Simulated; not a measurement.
Rh4+, configuration [Ar] 3d10 4s2 4p5 4d5 5d1 (not the ground configuration).

All-electron calculation, non-relativistic Kohn-Sham, exchange-only LDA, spin-unpolarised, spherical densities, point nucleus; relativity is left out, which matters for an element this heavy. Program: a radial shooting solver on a logarithmic mesh with Libxc functionals.

Energy parts (Ry):
part                    energy
total              -9344.59971
kinetic             9344.59971
electron-nucleus  -22080.93804
Hartree             3641.44452
exchange            -249.70590

Orbitals (lengths in bohr, moments of r in powers of bohr; r(90%) holds 90 % of the orbital's charge):
| orbital | occ. | eigenvalue (Ry) | r(90%) | <r^2> |
|---|---|---|---|---|
| 1s | 2 | -1647.062 | 0.0603 | 0.001536 |
| 2s | 2 | -238.4022 | 0.227 | 0.02553 |
| 2p | 6 | -221.5074 | 0.205 | 0.01933 |
| 3s | 2 | -46.27034 | 0.594 | 0.1862 |
| 3p | 6 | -39.57143 | 0.596 | 0.1822 |
| 3d | 10 | -27.18119 | 0.587 | 0.1632 |
| 4s | 2 | -10.09517 | 1.42 | 1.092 |
| 4p | 5 | -7.98760 | 1.53 | 1.248 |
| 4d | 5 | -4.55423 | 1.90 | 1.825 |
| 5d | 1 | -1.73718 | 4.66 | 11.88 |

The highest occupied level is 5d at -23.636 eV. The density falls to 0.001 e/bohr^3 at r = 4.21 bohr.

The calculation behind this needed 0.12 s of wall time on one thread (processor not recorded).
